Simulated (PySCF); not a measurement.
**Ac: excitation energy**

Ac [Rn] 6d1 7s2 (2D) → Ac [Rn] 5f1 6d1 7s1 (high-spin determinant), as a difference of total energies. All numbers are calculated (PySCF 2.14, scalar relativity by spin-free X2C-1e, in cc-pVDZ-X2C). Correlated levels: valence: [Xe] 4f14 5d10 frozen. The calculations carry no spin-orbit coupling.

```tsv
method	excitation energy (cm⁻¹)
UHF	35463
MP2 (valence)	42207
SCS-MP2 (valence)	42299
CCSD (valence)	42835
CCSD(T) (valence)	43765
```

A first-order spin-orbit estimate (lowest level to lowest level, LS coupling) adds 0.018 eV.

The basis was made for the ground configuration and has no added diffuse functions, so the excitation energy can come out too high.

One determinant can mix LS terms or lose the atom's symmetry, so its energy needn't be that of a pure term.
